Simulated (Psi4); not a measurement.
O2Ti, singlet, at a GFN2-xTB geometry (such geometries of metal compounds can be far from the true shape).

Psi4 was given this input:
```
memory 2 GB

molecule {
0 1
  Ti    0.23899428    0.04573060    0.28655580
  O     0.69526851    0.11672313   -1.27662119
  O    -1.35250277   -0.24248227    0.48859274
}

set basis cc-pvtz

energy('blyp')
print_variables()
```

Question: Estimate the dipole moment that BLYP/cc-pVTZ (Psi4) returns for this input.

Answer: 6.19 D

Question: Predict the nuclear repulsion energy from BLYP/cc-pVTZ.

Answer: 126.6973 Eh

Question: Predict the total energy from BLYP/cc-pVTZ.

Answer: -1000.0777 Eh

Question: Estimate the number of basis functions that BLYP/cc-pVTZ returns for this input.

Answer: 128
